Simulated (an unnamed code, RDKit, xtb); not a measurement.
System: C6H12 (charge 0, singlet). SMILES: C/C=C\C(C)C

Atoms: C1, C2, C3, C4, C5, C6, H7, H8, H9, H10, H11, H12, H13, H14, H15, H16, H17, H18. Bonds: C1-C2, C1-H7, C1-H8, C1-H9, C2-C3, C2-H10, C3-C4, C3-H11, C4-C5, C4-C6, C4-H12, C5-H13, C5-H14, C5-H15, C6-H16, C6-H17, C6-H18.

Optimised bond lengths (Å) and angles (degrees) at several levels: MMFF94 with RDKit; UFF with RDKit; GFN1-xTB with xtb; r2SCAN/def2-TZVP with the unnamed code; PBE0/def2-TZVP with the unnamed code. All runs started from one geometry, in which C1-H7 eclipses the double bond. With UFF the C1 methyl group turned to another rotamer (H9 anti to C3, H7 and H8 out of the C=C plane), so the UFF angles at C1 and C2 belong to a different conformation from the other columns.

| coordinate | MMFF94 | UFF | GFN1-xTB | r2SCAN/def2-TZVP | PBE0/def2-TZVP |
|---|---|---|---|---|---|
| C1-C2 | 1.494 | 1.501 | 1.500 | 1.494 | 1.492 |
| C1-H7 | 1.091 | 1.110 | 1.089 | 1.090 | 1.090 |
| C1-H8 | 1.095 | 1.110 | 1.092 | 1.095 | 1.095 |
| C2-C3 | 1.343 | 1.345 | 1.327 | 1.334 | 1.330 |
| C2-H10 | 1.090 | 1.086 | 1.088 | 1.089 | 1.088 |
| C3-C4 | 1.510 | 1.514 | 1.507 | 1.500 | 1.498 |
| C3-H11 | 1.091 | 1.087 | 1.088 | 1.091 | 1.090 |
| C4-C5 | 1.529 | 1.532 | 1.535 | 1.532 | 1.527 |
| C2-C1-H7 | 113.7 | 110.4 | 112.6 | 113.0 | 113.0 |
| C2-C1-H8 | 109.6 | 110.1 | 109.7 | 110.7 | 110.7 |
| H7-C1-H8 | 107.8 | 109.9 | 108.5 | 107.9 | 107.9 |
| H8-C1-H9 | 108.1 | 108.4 | 107.6 | 106.3 | 106.4 |
| C1-C2-C3 | 128.1 | 123.8 | 127.4 | 127.8 | 127.9 |
